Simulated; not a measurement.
Species: Si I. Configuration: [Ne] 3s2 3p2. Calculated with a radial shooting solver on a logarithmic mesh with Libxc functionals: scalar-relativistic Kohn-Sham, PBE, spin-polarised, spherical densities, finite nucleus; open shells are filled with parallel spins first; Fermi nuclear charge, rms radius 3.1224 fm.

Local quantities along the radius. ELF = 1/(1 + alpha^2) is the electron localisation function; alpha = (tau - tau_W)/tau_unif compares the Pauli kinetic energy density with that of the uniform gas (summed over spins); r v_xc is r times the local exchange-correlation potential of spin up (hartree bohr); 4 pi r^2 rho is in e/bohr; -r V(r) is the screened charge that the Kohn-Sham potential of spin up presents (atomic units). tau is taken from the large components.

| r (bohr) | ELF | alpha | r v_xc | 4 pi r^2 rho | -r V(r) |
|---|---|---|---|---|---|
| 0.005913 | 1.000 | 0.009319 | -0.1018 | 0.6776 | 13.81 |
| 0.007638 | 1.000 | 0.009886 | -0.1202 | 1.074 | 13.74 |
| 0.009787 | 1.000 | 0.01068 | -0.1422 | 1.657 | 13.66 |
| 0.01264 | 1.000 | 0.01187 | -0.1702 | 2.545 | 13.55 |
| 0.01633 | 1.000 | 0.01365 | -0.2040 | 3.821 | 13.41 |
| 0.02093 | 1.000 | 0.01627 | -0.2428 | 5.504 | 13.23 |
| 0.02703 | 1.000 | 0.02058 | -0.2889 | 7.726 | 13.01 |
| 0.03464 | 0.999 | 0.02764 | -0.3382 | 10.24 | 12.72 |
| 0.04475 | 0.998 | 0.04096 | -0.3914 | 12.89 | 12.37 |
| 0.05734 | 0.996 | 0.06679 | -0.4410 | 14.95 | 11.95 |
| 0.07408 | 0.984 | 0.1268 | -0.4834 | 15.85 | 11.43 |
| 0.09569 | 0.927 | 0.2803 | -0.5098 | 15.01 | 10.81 |
| 0.1226 | 0.688 | 0.6727 | -0.5176 | 12.82 | 10.12 |
| 0.1584 | 0.306 | 1.508 | -0.5125 | 10.46 | 9.307 |
| 0.203 | 0.210 | 1.938 | -0.5098 | 9.719 | 8.412 |
| 0.2622 | 0.407 | 1.206 | -0.6256 | 11.23 | 7.492 |
| 0.3387 | 0.721 | 0.6221 | -0.7637 | 13.62 | 6.514 |
| 0.434 | 0.848 | 0.4236 | -0.8484 | 14.23 | 5.531 |
| 0.5606 | 0.862 | 0.3996 | -0.8587 | 11.67 | 4.569 |
| 0.7184 | 0.755 | 0.5695 | -0.7816 | 7.281 | 3.735 |
| 0.928 | 0.291 | 1.562 | -0.6626 | 3.454 | 2.991 |
| 1.199 | 0.080 | 3.381 | -0.5102 | 1.834 | 2.281 |
| 1.536 | 0.395 | 1.238 | -0.7278 | 1.770 | 1.970 |
| 1.984 | 0.850 | 0.4202 | -0.8524 | 1.854 | 1.593 |
| 2.543 | 0.866 | 0.3932 | -0.8748 | 1.450 | 1.245 |
| 3.285 | 0.753 | 0.5723 | -0.7684 | 0.7840 | 0.9111 |
| 4.209 | 0.488 | 1.025 | -0.5883 | 0.3031 | 0.6316 |
| 5.438 | 0.168 | 2.226 | -0.4737 | 0.07933 | 0.4828 |
| 7.024 | 0.027 | 5.995 | -0.3767 | 0.01371 | 0.3779 |
| 9.001 | 0.002 | 22.09 | -0.2196 | 0.001450 | 0.2197 |

On this mesh the ELF has minima near r = 0.20, 1.2 bohr, which separate the shells, and maxima near 0.49 (0.87), 2.2 (0.88).

Timing: the calculation behind this took 0.18 s (wall time) on one thread (processor not recorded).
